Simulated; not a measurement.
`CBC(C)Cl` + `CNC=[Se]` → `CBNC=[Se]` + `CC(C)Cl`  (formal exchange of groups at a B–C bond)

Calculated with an electronic-structure code (gas phase, PBE0-D4/def2-TZVP geometries, no zero-point term in ΔE). CBS: MP2 limit from def2 TZ/QZ plus the TZ coupled-cluster correction, frozen cores. For Se outer-core shells are correlated without core-valence functions, which leaves a few kJ/mol of doubt a bond. Scalar relativity is left out up to krypton. One conformer a species, not always the lowest. Close contacts that the SMILES don't draw, and that count in the energies: Cl···B 2.30 Å in `CBC(C)Cl`.

`CBC(C)Cl`:

```xyz
13

C    -0.239   -1.205    1.252
B     0.483    0.152    0.980
C     0.435    0.889   -0.404
C    -0.575    0.575   -1.468
Cl    2.026    0.010   -0.713
H    -0.543   -1.760    0.362
H    -1.155   -0.970    1.814
H     0.343   -1.866    1.898
H     1.065    0.715    1.864
H     0.709    1.943   -0.390
H    -1.510    1.087   -1.216
H    -0.257    0.924   -2.452
H    -0.783   -0.494   -1.527
```

`CNC=[Se]`:

Cartesian coordinates in Å:
```
C -0.866 0.665 -0.224
N 0.378 0.266 0.385
C 0.964 -0.903 0.165
Se 0.360 -2.201 -0.902
H -0.775 0.661 -1.313
H -1.661 -0.037 0.040
H -1.124 1.664 0.123
H 0.826 0.912 1.013
H 1.897 -1.026 0.713
```

`CBNC=[Se]`:

Cartesian coordinates in Å:
```
C -1.319 0.856 -0.101
B 0.094 0.620 -0.712
N 1.027 -0.356 -0.247
C 0.878 -1.233 0.774
Se 2.082 -2.420 1.293
H -1.597 0.244 0.758
H -2.072 0.705 -0.883
H -1.415 1.909 0.185
H 0.476 1.272 -1.640
H 1.925 -0.440 -0.709
H -0.079 -1.159 1.282
```

`CC(C)Cl`:

```xyz
11

C    -1.041   -0.764   -0.039
C    -0.184    0.429    0.315
C     1.252    0.286   -0.130
Cl   -0.892    1.912   -0.429
H    -2.071   -0.622    0.289
H    -1.041   -0.930   -1.118
H    -0.641   -1.658    0.448
H    -0.229    0.621    1.389
H     1.701   -0.586    0.354
H     1.307    0.145   -1.212
H     1.838    1.167    0.133
```

```tsv
species	CCSD(T)/CBS(def2) energy (Eh)
`CBC(C)Cl`	-603.55122
`CNC=[Se]`	-2534.50559
`CBNC=[Se]`	-2559.94708
`CC(C)Cl`	-578.16231
```

Q: Work out ΔE.

A: ΔE = (-2559.94708) + (-578.16231) − (-603.55122) − (-2534.50559) = -0.05258 Eh = -1.43 eV.

Largest T1 diagnostic among the species: 0.017.

From PBE to PBE0 (25 % exact exchange), in def2-TZVPP and without D4, ΔE moves by −0.05 eV. In def2-TZVPP, CCSD(T) changes the Hartree–Fock value by +0.12 eV (the triples alone add +0.02 eV) and MP2 changes it by +0.14 eV.

Wall-clock times of runs on species here (9 to 13 atoms): PBE0-D4/def2-TZVPP single point (4 runs), 2.1 to 5.5 s each; PBE0-D4/def2-TZVP relaxation (4 runs), 15 to 46 s each; CCSD(T)/def2-TZVPP single point (4 runs), 57 s to 6.8 min each; PBE0-D4/def2-TZVP vibrational analysis (2 runs), 3.4 to 7.5 min each. They ran on 2 to 4 threads of various Arm Neoverse and Intel Xeon processors (where recorded). Some hosts were shared with other jobs. The program was a development build.
